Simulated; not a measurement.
Task: Ac42+, configuration [Kr] 4d9 4f2 (not the ground configuration). All-electron calculation, Dirac Kohn-Sham, exchange-only PBE, spin-unpolarised, spherical densities, finite nucleus; open shells fill j = l - 1/2 first; Fermi nuclear charge, rms radius 5.6697 fm. Program: a radial shooting solver on a logarithmic mesh with Libxc functionals. Some entries of the table are withheld. Estimate them.

| orbital | occ. | eigenvalue (hartree) | <r^2> (bohr^2) |
|---|---|---|---|
| 1s1/2 | 2 | -3989.913 | 0.0002874 |
| 2s1/2 | 2 | (1) | 0.004257 |
| 2p1/2 | 2 | (2) | 0.002950 |
| 2p3/2 | 4 | (3) | 0.004119 |
| 3s1/2 | 2 | -246.0056 | (4) |
| 3p1/2 | 2 | -234.2032 | 0.02448 |
| 3p3/2 | 4 | -206.5547 | 0.03041 |
| 3d3/2 | 4 | -187.6257 | (5) |
| 3d5/2 | 6 | -181.9097 | (6) |
| 4s1/2 | 2 | -104.2001 | 0.1147 |
| 4p1/2 | 2 | -98.92496 | 0.1129 |
| 4p3/2 | 4 | -90.59028 | 0.1334 |
| 4d3/2 | 4 | -82.21950 | (7) |
| 4d5/2 | 5 | -80.54077 | (8) |
| 4f5/2 | 2 | -70.32666 | 0.1110 |
| 4f7/2 | 0 | -69.83202 | 0.1133 |
| 5s1/2 | 0 | -56.73245 | 0.3596 |
| 5p1/2 | 0 | -54.26965 | 0.3663 |
| 5p3/2 | 0 | -50.97775 | 0.4150 |

Result: 
(1) 2s1/2 eigenvalue (hartree): -790.1452
(2) 2p1/2 eigenvalue (hartree): -764.1029
(3) 2p3/2 eigenvalue (hartree): -644.6754
(4) 3s1/2 <r^2> (bohr^2): 0.02720
(5) 3d3/2 <r^2> (bohr^2): 0.02288
(6) 3d5/2 <r^2> (bohr^2): 0.02446
(7) 4d3/2 <r^2> (bohr^2): 0.1268
(8) 4d5/2 <r^2> (bohr^2): 0.1326

Timing: the run behind this took 0.11 s (wall time) on one thread (processor not recorded).
